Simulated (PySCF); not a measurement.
3-fluoroaniline, C₆H₆FN.
SMILES with atom numbers: `[NH2:1][c:2]1[cH:3][cH:4][cH:5][c:6]([F:7])[cH:8]1` (hydrogens: H9, H10 on N1; H11 on C3; H12 on C4; H13 on C5; H14 on C8)

Computed geometry: GFN2-xTB, gas phase.

Problem. What internal coordinates does the optimisation give?

Solution. 
```tsv
bond	length (Å)	order
N1–C2	1.375	single
C2–C3	1.397	aromatic
C3–C4	1.380	aromatic
C4–C5	1.385	aromatic
C5–C6	1.382	aromatic
C6–F7	1.353	single
C6–C8	1.379	aromatic
C2–C8	1.395	aromatic
N1–H9, N1–H10	1.006	single
C3–H11	1.080	single
C4–H12	1.079	single
C5–H13	1.077	single
C8–H14	1.079	single
```

Bonds in one row agree within 0.01 Å and their mean is given. Orders are formal, as drawn. A selection of angles:
```tsv
angle	degrees
N1–C2–C3	120.7
N1–C2–C8	120.4
C3–C2–C8	118.8
C2–C3–C4	120.6
C3–C4–C5	120.9
C4–C5–C6	117.9
C5–C6–F7	119.0
C5–C6–C8	122.6
F7–C6–C8	118.4
C2–C8–C6	119.1
H9–N1–C2	117.0
H10–N1–C2	117.0
```

The 8 heavy atoms lie in one plane (0.016 Å rms). The 6-membered ring C2–C3–C4–C5–C6–C8 has internal angles of 117.9° to 122.6°; it is planar, 0.00 Å rms from its mean plane, widest ring torsion 0°. N1 (aniline-type nitrogen) has angles 117.0°, 117.0° and 115.3°, sum 349.3°, 0.21 Å off the plane of its three neighbours. Of the pairs four or more bonds apart, H9···H11 is among the closest relative to their van der Waals radii: 2.40 Å, 100 % of the sum of Bondi's values.

Point group: near Cs, missed by 0.25 Å at most; the miss may be what the optimiser left on a soft mode. Whether it is a minimum is left open (no frequencies).

The PBE0/pcSseg-1 NMR shielding run behind this (14 atoms in its input) needed 18 s of wall time on one thread of Intel Xeon Platinum 8559C, with a peak memory of 0.74 GiB. The host was shared with other jobs, which can slow a run.
